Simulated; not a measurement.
# Nudged elastic band run: BClFH$_{3}$O

input.yaml

```yaml
crystal:
  periodic: [false, false, false]
  atoms:
    - { symbol: B, position_ang: [-0.16326, -0.404051, -0.024257] }
    - { symbol: O, position_ang: [-0.441329, 0.107243, 1.198676] }
    - { symbol: H, position_ang: [-1.111095, -0.385195, 1.696952] }
    - { symbol: H, position_ang: [0.648759, 0.135654, -0.722315] }
    - { symbol: F, position_ang: [-0.79441, -1.499589, -0.433427] }
    - { symbol: Cl, position_ang: [0.7515, 3.062361, 1.625123] }
    - { symbol: H, position_ang: [0.237433, 1.868275, 1.618749] }
basis:
  gaussian: { orbitals: def2-SVP }
hamiltonian:
  xc: b3lyp
  dispersion: d4
neb:
  order_check: false
  images: 5
  f_tol: 0.05
  max_iterations: 60
  final_atoms:
    - { symbol: B, position_ang: [0.09258243, 0.40507416, 0.02315558] }
    - { symbol: O, position_ang: [-0.06620374, 0.01856537, 1.69417393] }
    - { symbol: H, position_ang: [-0.9156862, -0.45055832, 1.77516366] }
    - { symbol: H, position_ang: [1.10565502, -0.14717295, -0.31788947] }
    - { symbol: F, position_ang: [-1.08437132, -0.07436266, -0.46016166] }
    - { symbol: Cl, position_ang: [0.17810328, 2.2467946, 0.11944745] }
    - { symbol: H, position_ang: [-0.18248147, 0.88635781, 2.12561152] }
  initial_path:
    images:
      - { positions_ang: [[-0.16326, -0.404051, -0.024257], [-0.441329, 0.107243, 1.198676], [-1.111095, -0.385195, 1.696952], [0.648759, 0.135654, -0.722315], [-0.79441, -1.499589, -0.433427], [0.7515, 3.062361, 1.625123], [0.237433, 1.868275, 1.618749]] }
      - { positions_ang: [[-0.08849164, -0.28486239, -0.00175423], [-0.31257805, 0.09990574, 1.39727397], [-1.06548181, -0.32570693, 1.82939142], [0.80847392, 0.07400052, -0.64280266], [-0.87470486, -1.04710733, -0.51747144], [0.51428167, 2.72440102, 1.27301193], [0.14609878, 1.64406738, 1.621852]] }
      - { positions_ang: [[-0.01372329, -0.16567379, 0.02074853], [-0.1838271, 0.09256848, 1.59587194], [-1.01986862, -0.26621887, 1.96183085], [0.96818883, 0.01234703, -0.56329031], [-0.95499972, -0.59462566, -0.60151588], [0.27706334, 2.38644104, 0.92090087], [0.05476455, 1.41985977, 1.624955]] }
      - { positions_ang: [[0.06104507, -0.04648518, 0.0432513], [-0.05507615, 0.08523122, 1.79446992], [-0.97425543, -0.2067308, 2.09427027], [1.12790375, -0.04930645, -0.48377797], [-1.03529459, -0.14214399, -0.68556031], [0.03984502, 2.04848106, 0.5687898], [-0.03656967, 1.19565215, 1.628058]] }
      - { positions_ang: [[0.07155752, 0.1040346, 0.03655272], [-0.05878534, 0.06300927, 1.76103792], [-0.95473235, -0.28800664, 1.9879014], [1.12048751, -0.08192862, -0.4284818], [-1.0516535, -0.11955022, -0.61042743], [0.0859311, 2.11458557, 0.41900902], [-0.08520694, 1.09255404, 1.79390917]] }
      - { positions_ang: [[0.08206997, 0.25455438, 0.02985415], [-0.06249454, 0.04078732, 1.72760592], [-0.93520928, -0.36928248, 1.88153253], [1.11307126, -0.11455079, -0.37318564], [-1.06801241, -0.09695644, -0.53529454], [0.13201719, 2.18069008, 0.26922823], [-0.1338442, 0.98945592, 1.95976034]] }
      - { positions_ang: [[0.09258243, 0.40507416, 0.02315558], [-0.06620374, 0.01856537, 1.69417393], [-0.9156862, -0.45055832, 1.77516366], [1.10565502, -0.14717295, -0.31788947], [-1.08437132, -0.07436266, -0.46016166], [0.17810328, 2.2467946, 0.11944745], [-0.18248147, 0.88635781, 2.12561152]] }
```

Launched with:

```bash
$ dft run input.yaml --threads 1 --pin off --max-ram 2048MiB --backend cpu --events-out ev --progress --plain --runs-dir out
```

Output, in part (warnings, iteration lines, the closing report on the highest movable image, with atoms numbered from 0):

```
NEB end point (image 0): max|allowed force component| = 2.792e-2 eV/Å (the criterion of neb.relax_end_points is 1.000e-2)
NEB end point (image 6): max|allowed force component| = 1.837e-2 eV/Å (the criterion of neb.relax_end_points is 1.000e-2)
NEB iter   1: max|band force component| = 6.473e0 eV/Å  barrier→ = 2.5753 eV  barrier← = 2.2596 eV  Δτ_max = 0.1926 Å  (174 SCF iters)
NEB iter   2: max|band force component| = 3.823e0 eV/Å  barrier→ = 1.3115 eV  barrier← = 0.9958 eV  Δτ_max = 0.1950 Å  (154 SCF iters)
NEB iter   3: max|band force component| = 2.704e0 eV/Å  barrier→ = 1.0380 eV  barrier← = 0.7224 eV  Δτ_max = 0.1988 Å  (153 SCF iters)
NEB iter   4: max|band force component| = 2.001e0 eV/Å  barrier→ = 1.1338 eV  barrier← = 0.8181 eV  Δτ_max = 0.1972 Å  (147 SCF iters)
NEB iter   5: max|band force component| = 2.324e0 eV/Å  barrier→ = 1.1445 eV  barrier← = 0.8289 eV  Δτ_max = 0.0567 Å  (144 SCF iters)
NEB iter   6: max|band force component| = 1.619e0 eV/Å  barrier→ = 1.0325 eV  barrier← = 0.7169 eV  Δτ_max = 0.1006 Å  (147 SCF iters)
NEB iter   7: max|band force component| = 1.057e0 eV/Å  barrier→ = 0.8286 eV  barrier← = 0.5130 eV  Δτ_max = 0.0998 Å  (144 SCF iters)
NEB iter   8: max|band force component| = 8.864e-1 eV/Å  barrier→ = 0.6768 eV  barrier← = 0.3611 eV  Δτ_max = 0.1008 Å  (144 SCF iters)
NEB iter   9: max|band force component| = 1.779e0 eV/Å  barrier→ = 0.6964 eV  barrier← = 0.3808 eV  Δτ_max = 0.0495 Å  (149 SCF iters)
NEB iter  10: max|band force component| = 6.557e-1 eV/Å  barrier→ = 0.6792 eV  barrier← = 0.3636 eV  CI = image 5  Δτ_max = 0.1012 Å  (142 SCF iters)
NEB iter  11: max|band force component| = 5.551e-1 eV/Å  barrier→ = 0.8256 eV  barrier← = 0.5100 eV  CI = image 5  Δτ_max = 0.0503 Å  (149 SCF iters)
NEB iter  12: max|band force component| = 4.590e-1 eV/Å  barrier→ = 0.9014 eV  barrier← = 0.5858 eV  CI = image 5  Δτ_max = 0.0498 Å  (148 SCF iters)
NEB iter  13: max|band force component| = 4.678e-1 eV/Å  barrier→ = 0.9374 eV  barrier← = 0.6218 eV  CI = image 5  Δτ_max = 0.0353 Å  (149 SCF iters)
NEB iter  14: max|band force component| = 3.160e-1 eV/Å  barrier→ = 0.9357 eV  barrier← = 0.6201 eV  CI = image 5  Δτ_max = 0.0144 Å  (134 SCF iters)
NEB iter  15: max|band force component| = 1.965e-1 eV/Å  barrier→ = 0.9346 eV  barrier← = 0.6190 eV  CI = image 5  Δτ_max = 0.0040 Å  (133 SCF iters)
NEB iter  16: max|band force component| = 7.235e-2 eV/Å  barrier→ = 0.9339 eV  barrier← = 0.6183 eV  CI = image 5  Δτ_max = 0.0039 Å  (105 SCF iters)
NEB iter  17: max|band force component| = 1.375e-2 eV/Å  barrier→ = 0.9337 eV  barrier← = 0.6181 eV  CI = image 5  Δτ_max = 0.0000 Å  (232 SCF iters)
Total energy: -18006.47300176 eV, -661.7256775889 hartree
Atom 0 at     0.050421     0.089960     0.138249 Å, force    -0.005496     0.003017    -0.005425 eV/Å
Atom 1 at    -0.079183    -0.051336     1.619686 Å, force     0.004069     0.003924     0.003626 eV/Å
Atom 2 at    -0.986183    -0.310757     1.856795 Å, force     0.000672    -0.001244    -0.004230 eV/Å
Atom 3 at     1.128239    -0.127068    -0.329750 Å, force     0.000858     0.001236     0.004630 eV/Å
Atom 4 at    -1.073237    -0.198919    -0.511715 Å, force     0.002934     0.004554     0.010016 eV/Å
Atom 5 at     0.099179     2.315223     0.560802 Å, force     0.001917    -0.005926     0.001189 eV/Å
Atom 6 at    -0.011638     1.167595     1.625433 Å, force    -0.004953    -0.005560    -0.009806 eV/Å
Dipole moment:    -0.221121    -0.367495     0.440341 e Å
```

The run converged. A vibrational analysis at the climbing image gives one clearly imaginary mode, 1030i cm⁻¹: a first-order saddle point. The orbitals stay closed-shell, which can raise the energy where a bond breaks towards radicals; this wasn't checked here.

Final band (atoms are numbered from 1 in the order of the input):

```tsv
image	path coordinate (Å)	energy (kcal/mol)	Cl6–H7 (Å)	B1–Cl6 (Å)	O2–H7 (Å)
0	0.00	0.0	1.30	3.95	1.93
1	0.59	0.1	1.30	3.84	1.95
2	1.18	0.2	1.30	3.64	2.01
3	1.76	0.6	1.30	3.31	2.07
4	2.35	5.0	1.32	2.78	1.78
5	2.94	21.5	1.57	2.27	1.22
6	3.80	7.3	2.45	1.85	0.98
```

Time of the run: 3.7 min on 1 thread of Arm Neoverse V1, on a shared host, peak memory 0.16 GiB.
